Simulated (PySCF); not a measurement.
Computed data sheet: BCl2Me (`CB(Cl)Cl`)

Species: BCl2Me, CH₃BCl₂.
Bonds: B1–Cl2, B1–Cl3, B1–C4. Hydrogens: H5, H6, H7 on C4.

**PBE0-D3(BJ)/def2-SVP geometry optimisation, gas phase (PySCF)**

```
Rotational constants A, B, C : 6.007, 3.142, 2.090 GHz
```

From wB97X-D/def2-SVPD ground state and vertical TDDFT (core frozen in the response) (PySCF):

```
Dipole moment                                                     : 1.56 D
HOMO energy                                                       : -10.91 eV
LUMO energy                                                       : 0.51 eV
HOMO–LUMO gap                                                     : 11.42 eV
Lowest singlet excitation                                         : 6.24 eV (199 nm, f = 0.000)
Strongest line among the 10 lowest singlet transitions            : S7 at 8.63 eV (144 nm, f = 0.150)
Lowest triplet excitation (Tamm–Dancoff)                          : 6.00 eV
Static isotropic polarisability                                   : 53.7 au
Electronic spatial extent ⟨r²⟩ about the centre of nuclear charge : 544 bohr²
```

B3LYP/pcSseg-1 ground state and GIAO shieldings, non-relativistic (PySCF):

```
13C chemical shifts (computed TMS as zero) by class         : 15.7 (C4) ppm
1H chemical shifts (computed TMS as zero) by class          : 1.16 (H5/H6/H7) ppm
Isotropic shieldings of nuclei other than C and H, by class : 30 (B1), 649 (Cl2/Cl3) ppm
```

**delta-SCF UKS SCAN, pcX-2 on the ionised atom, pcseg-1 elsewhere, spin-free X2C; 2p3/2 from a spin–orbit splitting computed afterwards within the 2p shell (PySCF)**

```
Core binding energies : B1s 198.5 (B1), Cl2p3/2 206.5 (Cl2/Cl3), C1s 290.9 (C4), Cl1s 2829.1 (Cl2/Cl3) eV
```

Monoisotopic mass (most abundant isotopes): 95.9705 u.

The polarisability is 7.96 Å³ as a volume (1 au = 0.148185 Å³), or 1.12 au for each of the 48 electrons. With B = h/(8π²I), that is 505.379 GHz u Å² over I, the principal moments of inertia are 84.1, 160.8 and 241.8 u Å² (most abundant isotopes); the inertial defect Ic − Ia − Ib is -3.1 u Å² (zero for a rigid planar frame, negative otherwise). No computed singlet falls in the visible range (750 to 380 nm, 1.65 to 3.26 eV); S1 lies 2.98 eV above its blue end. In atomic units the dipole is 0.61 e·bohr (1 au = 2.5417 D). The vertical singlet–triplet gap S1 − T1 is 0.24 eV (TDDFT singlet less Tamm–Dancoff triplet; S1: HOMO→LUMO, weight 0.99; T1: HOMO−1→LUMO, weight 0.96). The rotational constants make it an asymmetric top with κ = (2B − A − C)/(A − C) = -0.46, nearer the prolate limit (−1).

 NMR classes are plain means over equivalent atoms (diastereotopic ones count apart unless rotation or inversion swaps them), as if these changed places fast; in this geometry the members of some classes differ.

For the core-ionisation job (SCAN ΔSCF), the run took 11 s on an x86-64 server with one thread, no GPU, on a shared host.
